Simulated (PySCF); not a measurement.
Heteroatom series: benzo-fused heterole. Gas-phase values, no solvent. Strings in code marks are SMILES.

All values below come from PySCF with PBE0-D3(BJ)/def2-TZVP // PBE0-D3(BJ)/def2-SVP. Delta-SCF ions had no search for a lower state. Excitations are Tamm–Dancoff values on a coarser integration grid. The basis has no diffuse functions, so Rydberg states are missing or too high.

| species | vertical ionisation energy (Delta-SCF) (eV) | brightest of the four lowest singlets (TDA) (eV) | S1 excitation (TDA) (eV) | T1 excitation (TDA) (eV) | S1 oscillator strength |
|---|---|---|---|---|---|
| E = [Se] (`c1ccc2[se]ccc2c1`) | 7.92 | 4.61 | 4.61 | 3.31 | 0.080 |
| E = [NH] (`c1ccc2[nH]ccc2c1`) | 7.69 | 6.40 | 4.99 | 3.44 | 0.060 |
| E = N(C) (`c1cn(c2ccccc12)C`) | 7.49 | 6.26 | 4.82 | 3.39 | 0.083 |
| E = C (`c12c(CC=C1)cccc2`) | 7.99 | 5.23 | 4.88 | 3.24 | 0.004 |
| E = [GeH2] (`[CH]1=Cc2cccc[c]2[GeH2]1`) | 8.19 | 6.00 | 4.60 | 3.02 | 0.100 |
| E = [BH] (`B1C=Cc2ccccc21`) | 8.22 | – | 2.74 | 1.90 | 0.006 |
| E = [GaH] (`c12C=[CH][GaH][c]1cccc2`) | 8.08 | – | 3.33 | 2.49 | 0.027 |
| E = S(=O)(=O) (`c12c(cccc2)S(=O)(=O)C=C1`) | 9.02 | 5.59 | 4.37 | 2.91 | 0.068 |
| E = C(=C) (`C=C1C=Cc2ccccc21`) | 7.94 | 5.64 | 3.60 | 2.49 | 0.025 |
| E = C(C)(C) (`c1cccc2C=CC(C)(C)c21`) | 7.87 | 6.00 | 4.88 | 3.18 | 0.000 |
| E = [Si](F)(F) (`F[Si]1(F)C=Cc2ccccc21`) | 8.68 | 6.02 | 4.24 | 2.80 | 0.092 |
| E = B(C) (`CB1C=Cc2ccccc21`) | 8.04 | – | 2.99 | 2.07 | 0.010 |
